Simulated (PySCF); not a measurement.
ClFGeH₄N₂. Atoms are numbered in the order given.

```xyz
9

N     -1.5965    -0.9212    -0.5010
Ge    -0.0395    -0.2524     0.1023
N      1.3237    -1.4381    -0.0634
F     -0.1083     0.0571     1.8117
Cl     0.2398     1.7087    -0.7844
H     -1.5729    -1.8834    -0.8315
H     -2.1611    -0.3231    -1.0991
H      2.0602    -1.2926     0.6288
H      1.7450    -1.4724    -0.9921
```
Charge 0, spin multiplicity 1.

Geometry optimised at TPSSh-D3(BJ)/def2-SVP. The values are those of a single conformer.

These are PBE/def2-TZVP run with PySCF values and carry that method's errors.

ESP charges are fitted to the potential on shells at 1.4 to 2.0 van der Waals radii. Atomic charges (e):

```csv
atom,meta-Löwdin,IAO,ESP fit,Löwdin
N1,-0.68,-0.80,-0.78,-0.31
Ge2,1.18,[?],0.68,0.00
N3,-0.68,-0.80,-0.78,-0.32
F4,-0.49,[?],-0.25,-0.11
Cl5,-0.31,[?],-0.22,0.10
H6,0.25,0.28,0.35,0.16
H7,0.25,0.28,0.33,0.16
H8,0.25,0.28,0.34,0.16
H9,0.24,0.28,0.32,0.16
```

Problem. Fill in the missing entries. (Estimate from the structure and the level; the computed values follow.)

Solution. 
- Ge2, IAO: 1.30
- F4, IAO: -0.50
- Cl5, IAO: -0.32
